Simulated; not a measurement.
## Molecular dynamics of CH3ClN2OSi

Input:

```yaml
crystal:
  periodic: [false, false, false]
  atoms:
    - { symbol: "N", position_ang: [1.131225, -1.829413, 0.958766] }
    - { symbol: C, position_ang: [0.549753, -0.7858, 0.395825] }
    - { symbol: "N", position_ang: [0.388144, -0.388031, -0.975472] }
    - { symbol: Si, position_ang: [-0.300062, 0.873564, 0.033373] }
    - { symbol: O, position_ang: [-1.896766, 1.384569, -0.353679] }
    - { symbol: Cl, position_ang: [0.743338, 2.730658, 0.098639] }
    - { symbol: H, position_ang: [1.011667, -1.732752, 2.030874] }
    - { symbol: H, position_ang: [0.893424, -0.790908, -1.815214] }
    - { symbol: H, position_ang: [-2.432323, 0.491814, -0.390212] }
magnetization:
  spin_polarized: true
basis:
  gaussian: { orbitals: STO-3G }
hamiltonian:
  xc: blyp
  dispersion: d4
md:
  timestep: 4.0
  n_steps: 40
  ensemble: nve
  temperature: 200.0
  initial_velocities: maxwell_boltzmann
  seed: 129755
```

Launched with:

```bash
$ dft run input.yaml --threads 1 --pin off --max-ram 2048MiB --backend cpu --events-out ev --progress --plain --runs-dir out
```

It starts from a relaxed structure.

Output, in part (step lines, the closing report, with atoms numbered from 0):

```
md step     0: t =     0.00 fs  T =   200.0 K  F+E_penalty+E_count = -26200.26463596 eV  E_kin = 0.180964 eV  conserved = -26200.08367197 eV  (29 SCF iters)
[... lines left out ...]
Total energy: -26164.88148597 eV, -961.5416594158 hartree
Atom 0 at     5.688135    -4.535980   -17.306833 Å, force    -0.000026    -0.000020     0.000002 eV/Å
Atom 1 at    -1.918082     0.246607   -10.449817 Å, force     0.000044     0.000037     0.000126 eV/Å
Atom 2 at    -0.911383     3.964574     5.056886 Å, force     0.003177    -0.001742    -0.005596 eV/Å
Atom 3 at     1.663053     1.199008     1.086962 Å, force     0.019314     1.651261    -0.387714 eV/Å
Atom 4 at     3.818994     4.227766     0.644522 Å, force    -1.179232    -0.121492    -0.124306 eV/Å
Atom 5 at     1.326071     4.500827     0.255263 Å, force     1.156730    -1.528042     0.517489 eV/Å
Atom 6 at   -82.692099    72.234703   303.658839 Å, force    -0.000002    -0.000002     0.000000 eV/Å
Atom 7 at    20.182510   -18.608009   -44.509005 Å, force    -0.000002    -0.000003     0.000001 eV/Å
Atom 8 at  -119.786870  -207.282720   -10.807097 Å, force    -0.000003     0.000003    -0.000002 eV/Å
Dipole moment:     0.220740    -1.231487     0.322130 e Å
```

The steps, from the saved trajectory:

| time (fs) | T (K) | potential energy less start (eV) | conserved less start (meV/atom) |
| --- | --- | --- | --- |
| 0.0 | 200 | 0.000 | 0.00 |
| 4.0 | 446 | 0.310 | 59.17 |
| 8.0 | 1947 | 3.663 | 582.57 |
| 12.0 | 42913 | 12.117 | 5640.49 |
| 16.0 | 230067 | 18.852 | 25204.55 |
| 20.0 | 473543 | 15.714 | 49333.82 |
| 24.0 | 471594 | 17.471 | 49333.05 |
| 28.0 | 469010 | 19.963 | 49350.23 |
| 32.0 | 468050 | 21.036 | 49372.90 |
| 36.0 | 468395 | 20.205 | 49315.26 |
| 40.0 | 468408 | 22.215 | 49539.84 |
| 44.0 | 470331 | 22.844 | 49803.18 |
| 48.0 | 466863 | 26.025 | 49807.87 |
| 52.0 | 465325 | 27.353 | 49800.87 |
| 56.0 | 464667 | 27.924 | 49798.15 |
| 60.0 | 464421 | 28.136 | 49796.96 |
| 64.0 | 464430 | 28.137 | 49797.97 |
| 68.0 | 464855 | 27.771 | 49800.06 |
| 72.0 | 465977 | 26.759 | 49800.40 |
| 76.0 | 468146 | 24.845 | 49805.71 |
| 80.0 | 470087 | 22.138 | 49700.08 |
| 84.0 | 473431 | 27.292 | 50609.25 |
| 88.0 | 489637 | 27.949 | 52311.44 |
| 92.0 | 486685 | 29.990 | 52241.47 |
| 96.0 | 486078 | 30.436 | 52230.02 |
| 100.0 | 485494 | 30.963 | 52229.80 |
| 104.0 | 484744 | 31.652 | 52230.91 |
| 108.0 | 483954 | 32.375 | 52231.93 |
| 112.0 | 483213 | 33.057 | 52233.18 |
| 116.0 | 482602 | 33.615 | 52233.78 |
| 120.0 | 482147 | 34.025 | 52233.58 |
| 124.0 | 481809 | 34.327 | 52233.16 |
| 128.0 | 481538 | 34.571 | 52232.92 |
| 132.0 | 481301 | 34.784 | 52232.79 |
| 136.0 | 481084 | 34.979 | 52232.70 |
| 140.0 | 480884 | 35.160 | 52232.69 |
| 144.0 | 480742 | 35.020 | 52231.79 |
| 148.0 | 480635 | 35.116 | 52231.77 |
| 152.0 | 480523 | 35.217 | 52231.68 |
| 156.0 | 480418 | 35.313 | 52231.88 |
| 160.0 | 480343 | 35.384 | 52232.11 |

The run went to its last step. The conserved energy changed by up to 52000 meV per atom, so the integration failed: the time step of 4 fs is too long for the fastest motions that this run met, and the later frames carry no physical meaning.

Parted: N1–C2 1.32 → 11.30 Å, N1–H7 1.08 → 341.65 Å, C2–N3 1.44 → 15.98 Å, C2–Si4 1.90 → 12.12 Å, N3–Si4 1.76 → 5.48 Å, N3–H8 1.06 → 58.41 Å. It ends as C + Cl + H + H + H + N + N + O + Si. Pairs count as bonded within 1.25 times the sum of covalent radii (0.12 Å more for H–H).

Last frame:

```xyz
9
Properties=species:S:1:pos:R:3
N 5.688 -4.536 -17.307
C -1.918 0.247 -10.450
N -0.911 3.965 5.057
Si 1.663 1.199 1.087
O 3.819 4.228 0.644
Cl 1.326 4.501 0.255
H -82.692 72.235 303.659
H 20.183 -18.608 -44.509
H -119.787 -207.283 -10.807
```

Run time: 6 min on 1 thread of Intel(R) Xeon(R) 6975P-C (Granite Rapids), with other jobs on the host, peak memory 0.14 GiB.
